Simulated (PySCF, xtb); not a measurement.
Al(Cl)3(HOMe) (CH4AlCl3O), SMILES CO.[Cl][Al]([Cl])[Cl] (of its parts, which are bonded in the computed structure), neutral, multiplicity 1.

Harmonic wavenumbers (cm⁻¹) from GFN2-xTB run with xtb at its own minimum, in rising order: 25, 72, 80, 99, 107, 154, 162, 207, 281, 369, 377, 550, 560, 1018, 1040, 1128, 1251, 1401, 1455, 1458, 2996, 2998, 3048, 3492.

Q: What does B3LYP-D3(BJ)/def2-SVP run with PySCF 2.14.0 give at its own minimum? (Estimate from the structure and the level; the computed values follow.)

A: 38, 96, 131, 136, 142, 184, 206, 269, 375, 432, 493, 578, 601, 1019, 1097, 1174, 1332, 1461, 1467, 1479, 3062, 3171, 3187, 3775. Paired by order, the mean absolute difference is 66 cm⁻¹ and the zero-point energies are 34.8 and 37.0 kcal/mol.
